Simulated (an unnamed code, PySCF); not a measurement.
Noncovalent pair: HF (SMILES F) (first 2 atoms) with CH6Si (SMILES C[SiH3]); geometry from B3LYP-D3(BJ)/def2-TZVP.
(charge 0, multiplicity 1):
```xyz
10

F      0.4622     0.6342    -0.3607
H      0.7698     0.1600     0.3807
C     -1.2014     0.5199     2.6556
Si     0.2964    -0.5380     3.0190
H     -0.9048     1.5291     2.3663
H     -1.8417     0.5905     3.5367
H     -1.7883     0.0970     1.8390
H      1.1703    -0.6310     1.8088
H     -0.0782    -1.9256     3.3732
H      1.1324     0.0369     4.0969
```

Monomers are frozen at their geometry in the pair; levels with a basis set take the counterpoise correction.

Cores are frozen in the correlated methods. CBS: X⁻³ extrapolation of the correlation energy, Hartree–Fock from the larger set.

Codes used: unnamed code (Gaussian basis) for Hartree–Fock, density functionals and correlated methods; PySCF for the dispersion terms.

PBE/def2-TZVPPD gives -12.1 kJ/mol for the interaction energy.

Problem. How do the other levels lie against it? Give each less PBE: PBE-D3(BJ)/def2-TZVPPD, r2SCAN/def2-TZVPPD, PBE0/def2-TZVPPD, wB97M-V/def2-TZVPPD, B2PLYP/def2-TZVPPD, MP2/CBS(aug-cc-pV(D+d)Z, aug-cc-pV(T+d)Z), MP2/CBS(aug-cc-pV(D+d)Z, aug-cc-pV(T+d)Z) + ΔCCSD(T)/aug-cc-pV(D+d)Z.

Solution. PBE-D3(BJ)/def2-TZVPPD -3.1; r2SCAN/def2-TZVPPD -0.5; PBE0/def2-TZVPPD 1.4; wB97M-V/def2-TZVPPD 0.8; B2PLYP/def2-TZVPPD 3.2; MP2/CBS(aug-cc-pV(D+d)Z, aug-cc-pV(T+d)Z) 2.0; MP2/CBS(aug-cc-pV(D+d)Z, aug-cc-pV(T+d)Z) + ΔCCSD(T)/aug-cc-pV(D+d)Z 1.8 kJ/mol. 5 of 7 lie above PBE; the widest gap is to B2PLYP/def2-TZVPPD.

The unnamed code is a program for electronic structure.
